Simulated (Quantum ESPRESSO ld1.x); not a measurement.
Values are calculated unless marked as measured or tabulated.
The plutonium ion Pu81+, 13 electrons, occupied as [Ne] 3s2 3p1. Code: ld1.x of Quantum ESPRESSO 7.5. Model: Dirac Kohn-Sham, relativistic LDA (MacDonald-Vosko exchange, VWN5 correlation), spin-unpolarised, spherical densities, point nucleus; open shells fill j = l - 1/2 first.

Spin-orbit splittings of the eigenvalues, e(l+1/2) - e(l-1/2), with zeta = 2 splitting/(2l+1) and mean radii in bohr:

\begin{tabular}{lrrrrr}
shell & occ. & splitting (eV) & zeta (eV) & <r> j=l-1/2 & <r> j=l+1/2 \\ \hline
2p & 6 & 4308 & 2872 & 0.04380 & 0.05390 \\
3p & 1 & 1190 & 793.5 & 0.1235 & 0.1386 \\
\end{tabular}

Timing: the run behind this needed 0.69 s on one thread (processor not recorded).
